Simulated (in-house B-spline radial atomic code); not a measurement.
A radial electron density 4πr²n(r) was computed for an atom or ion in its tabulated ground configuration with an all-electron radial atomic-structure program (B-spline basis); method: Dirac-Kohn-Sham RPBE, spherical fractional occupations. Columns: r (bohr), 4πr²n(r) (electrons per bohr), bar.

```
0.000204    3.661 #
0.000241    4.706 #
0.000284    5.989 ##
0.000334    7.559 ##
0.000394    9.534 ##
0.000465    11.98 ###
0.000548    14.95 ####
0.000646    18.58 #####
0.000762       23 ######
0.000898     28.3 #######
 0.00106    34.69 #########
 0.00125    42.19 ###########
 0.00147    50.79 #############
 0.00173     60.7 ###############
 0.00205    72.35 ##################
 0.00241     84.6 ######################
 0.00284    97.88 #########################
 0.00335    111.6 ############################
 0.00395    125.1 ################################
 0.00466    137.3 ###################################
 0.00549    147.2 #####################################
 0.00647    153.9 #######################################
 0.00763    156.4 ########################################
   0.009    154.6 #######################################
  0.0106      149 ######################################
  0.0125    141.4 ####################################
  0.0147    134.9 ##################################
  0.0174    132.5 ##################################
  0.0205    137.1 ###################################
  0.0242    148.5 ######################################
  0.0285    162.8 #########################################
  0.0336    172.9 ############################################
  0.0396    170.7 ###########################################
  0.0467    152.1 #######################################
   0.055    121.2 ###############################
  0.0649    89.26 #######################
  0.0765    69.64 ##################
  0.0902    66.33 #################
   0.106    70.79 ##################
   0.125    69.26 ##################
   0.148    54.27 ##############
   0.174    32.85 ########
   0.205    14.56 ####
   0.242     4.49 #
   0.285   0.9466 
   0.337   0.1194 
   0.397 0.009222 
   0.468 0.0003768
```

Question: Which atom or ion is it?
A. Cm81+
B. Bk81+
C. Cf81+
D. Md82+

Answer: C. The area under the curve, ∫4πr²n dr = ∫r·4πr²n d(ln r) on this logarithmic grid, is 17 electrons, which only this option has. The configuration is [Ne] 3s2 3p5.

Timing: the calculation behind this needed 1.2 s (wall time) on one thread (processor not recorded).
